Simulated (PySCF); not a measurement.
Screening by computed properties: pick the candidate that meets the target.

Species are written as SMILES; each is one conformer at its optimised geometry, gas phase, non-relativistic unless stated. Electronic properties by PySCF.

Dipoles, sizes and rotational constants follow the conformer. The torsions of the flexible species, by atom-mapped SMILES:
- `[NH2:1][C:2](=[O:3])[CH:4]1[CH2:5][CH2:6]1`: N1–C2–C4–C5 147°, H–N1–C2–O3 1°, H–N1–C2–O3 179°

Task: Wanted: HOMO energy above -8.4 eV (CAM-B3LYP/def2-SVPD) and lowest singlet excitation below 3 eV (TDDFT CAM-B3LYP/def2-SVPD), at PBE0-D3(BJ)/def2-SVP geometries. Which candidate meets both?
A. `[Si]1[Si][Si][Si]1` (silicon tetramer) [singlet]
B. `CC#CC#CC` (2,4-hexadiyne)
C. `NC(=O)C1CC1` (cyclopropanecarboxamide)
D. Cu(IH)(SiH3) (`[SiH3][Cu]<-[c-]1[nH]cc[nH+]1`)

Result: A. Computed values:
```csv
species,HOMO energy,lowest singlet excitation
NC(=O)C1CC1 (cyclopropanecarboxamide),-8.95 eV,5.87 eV
"CC#CC#CC (2,4-hexadiyne)",-7.94 eV,4.68 eV
[Si]1[Si][Si][Si]1 (silicon tetramer) [singlet],-7.49 eV,1.56 eV
Cu(IH)(SiH3) ([SiH3][Cu]<-[c-]1[nH]cc[nH+]1),-6.76 eV,4.24 eV
```

Task: Wanted: HOMO–LUMO gap between 6 eV and 9.5 eV (CAM-B3LYP/def2-SVPD) and vertical ionisation energy above 8 eV (ΔSCF CAM-B3LYP/def2-SVPD), at PBE0-D3(BJ)/def2-SVP geometries. Which candidate meets both?
A. `CC#CC#CC` (2,4-hexadiyne)
B. `NC(=O)C1CC1` (cyclopropanecarboxamide)
C. Cu(IH)(SiH3) (`[SiH3][Cu]<-[c-]1[nH]cc[nH+]1`)
D. `[Si]1[Si][Si][Si]1` (silicon tetramer) [singlet]

Result: A. Computed values:
```
                                        species  HOMO–LUMO gap  vertical ionisation energy
[Si]1[Si][Si][Si]1 (silicon tetramer) [singlet]        4.84 eV                     8.24 eV
   Cu(IH)(SiH3) ([SiH3][Cu]<-[c-]1[nH]cc[nH+]1)        7.03 eV                     7.50 eV
                       CC#CC#CC (2,4-hexadiyne)        8.89 eV                     8.77 eV
          NC(=O)C1CC1 (cyclopropanecarboxamide)       10.16 eV                     9.81 eV
```

Timing: 4 timed runs behind this (TDDFT CAM-B3LYP/def2-SVPD; inputs of 4 to 14 atoms) took 20 s to 3.8 min of wall time each, on one thread of various AMD EPYC, Arm Neoverse and Intel Xeon processors (where recorded). Some hosts were shared with other jobs, which can slow a run.
